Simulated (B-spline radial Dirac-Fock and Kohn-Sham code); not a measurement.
**How the binding energies of Ra⁷⁸⁺ add up**

System: Ra⁷⁸⁺ in the configuration [He] 2s2 2p6; nuclear rms radius 5.7211 fm (A = 226).

Input file task.json (cfg lists n, l and occupation; rrms is the nuclear radius in fm):

```json
{"items": [{
  "Z": 88,
  "q": 78,
  "cfg": [[1, 0, 2], [2, 0, 2], [2, 1, 6]],
  "A": 226,
  "rrms": 5.7211,
  "do": ["binding"]
}]}
```

Command: `python xray_run.py task.json out`

The computed values come from a B-spline atomic structure program: multi-electron Dirac-Fock with separately optimised hole states, Breit and Lamb-shift corrections added in first order. Correlation energy is missing from these numbers. Energies are counted from the vacuum level.

All terms are in eV, carry their sign (relaxation lowers the binding energy) and add up to the binding energy; ⟨r⟩ is the mean radius of the orbital in the initial state.

```tsv
subshell	−ε (Koopmans)	relaxation	Breit	QED	binding energy	⟨r⟩ (bohr)
1s	112540.6	-26.89	-391.18	-220.23	111902.2	0.015
2s	26769.2	-3.03	-46.14	-37.01	26683.0	0.060
2p1/2	26134.8	-5.16	-78.53	-2.98	26048.1	0.048
2p3/2	22950.2	-3.13	-40.55	-5.36	22901.1	0.058
```

For the deepest level, K (1s), the Breit terms make up -0.350 % of the binding energy, QED -0.197 % and orbital relaxation -0.024 %.

Spin-orbit splittings: 2p 3147.0 eV.

Going to the tabulated ground configuration of the next ion removes an electron from L3 (2p3/2), computed at 22901.1 eV. NIST lists 22900 ± 120 eV as the ionisation energy of this species (theoretical), -1.14 eV from the computed value, within the stated uncertainty.
